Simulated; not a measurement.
`C[Si]([SiH3])(Cl)Cl` + CH₃OH → `CO[Si]([SiH3])(Cl)Cl` + CH₄  (ligand exchange at the Si–C bond)

Isolated molecules relaxed with PBE0-D4/def2-TZVP; ΔE leaves out vibrations. CCSD(T)/CBS adds triple-zeta CCSD(T) − MP2 to the extrapolated MP2 energy (def2 sets, frozen cores). This one scheme is used for every species. Functionals use def2-TZVPP. B3LYP here is the variant with VWN-RPA as its local correlation; programs differ in this. HSE06 is defined as in plane-wave codes. One conformer a species, not always the lowest.

| level | ΔE (kcal/mol) | difference from CCSD(T)/CBS |
| --- | --- | --- |
| LDA (SPW92) | -24.9 | 1.3 |
| PBE-D4 | -24.3 | 1.9 |
| revPBE-D4 | -24.4 | 1.8 |
| BLYP-D4 | -27.5 | -1.3 |
| r2SCAN-D4 | -26.6 | -0.4 |
| B97M-V | -27.2 | -1.0 |
| PBE0-D4 | -24.5 | 1.7 |
| r2SCANh-D4 | -26.5 | -0.3 |
| r2SCAN0-D4 | -26.4 | -0.2 |
| HSE06-D4 | -24.4 | 1.8 |
| CAM-B3LYP-D4 | -28.0 | -1.8 |
| ωB97X-V | -26.3 | -0.1 |
| ωB97M-V | -26.3 | -0.1 |
| B2PLYP | -27.2 | -1.0 |
| PBE-QIDH | -25.5 | 0.7 |
| PBE | -23.7 | 2.5 |
| revPBE | -23.1 | 3.1 |
| BLYP | -26.5 | -0.3 |
| r2SCAN | -26.4 | -0.2 |
| PBE0 | -24.0 | 2.2 |
| B3LYP | -26.7 | -0.5 |
| r2SCANh | -26.3 | -0.1 |
| r2SCAN0 | -26.2 | 0.0 |
| HSE06 | -24.0 | 2.2 |
| BHLYP | -27.7 | -1.5 |
| CAM-B3LYP | -27.6 | -1.4 |
| LC-ωPBE | -24.8 | 1.4 |
| HF/def2-SVP | -27.1 | -0.9 |
| CCSD/def2-SVP | -26.3 | -0.1 |
| CCSD(T)/def2-SVP | -26.3 | -0.1 |
| HF/def2-TZVPP | -28.7 | -2.5 |
| MP2/def2-TZVPP | -26.9 | -0.7 |
| SCS-MP2/def2-TZVPP | -27.3 | -1.1 |
| CCSD/def2-TZVPP | -26.5 | -0.3 |
| HF/def2-QZVPP | -28.8 | -2.6 |
| MP2/def2-QZVPP | -26.8 | -0.6 |
| SCS-MP2/def2-QZVPP | -27.2 | -1.0 |
| HF/CBS(def2) | -28.9 | -2.7 |
| MP2/CBS(def2) | -26.7 | -0.5 |
| CCSD/CBS(def2) | -26.3 | -0.1 |
| CCSD(T)/CBS | -26.2 | 0 |

Largest T1 diagnostic among the species: 0.011.

Leaving LDA and LC-ωPBE aside and taking each functional with its dispersion term where it has one, the values, not all of them listed here, spread over 4.1 kcal/mol, from BHLYP-D4 to PBE-D4. LDA lies −1.1 kcal/mol from PBE without D4. In def2-TZVPP, CCSD(T) changes the Hartree–Fock value by +2.2 kcal/mol (the triples alone add +0.1 kcal/mol) and MP2 changes it by +1.8 kcal/mol. The D4 term adds −0.8 kcal/mol with B3LYP and −0.5 kcal/mol with PBE0; it sums over pairs of atoms, weighted by their polarisabilities, and B3LYP, whose exchange is more repulsive, gets the larger term.

CCSD(T)/CBS has its own doubt, a few kJ/mol and more with outer-core shells, so smaller differences from it don't rank the levels.

Wall-clock times of runs on species here (5 to 12 atoms): revPBE-D4/def2-TZVPP single point (4 runs), 0.25 to 11 s each on 2 to 4 threads; CCSD(T)/def2-SVP single point (4 runs), 0.2 to 40 s each on 2 to 4 threads; r2SCAN-D4/def2-TZVPP single point (4 runs), 0.6 to 21 s each on 2 to 4 threads; B97M-V/def2-TZVPP single point (4 runs), 1 to 44 s each on 2 to 4 threads; LC-wPBE/def2-TZVPP single point, 14 s on 2 threads; CCSD(T)/def2-QZVPP single point (2 runs), 4.8 to 87 s each on 2 threads. The processor wasn't recorded. The program was a development build.
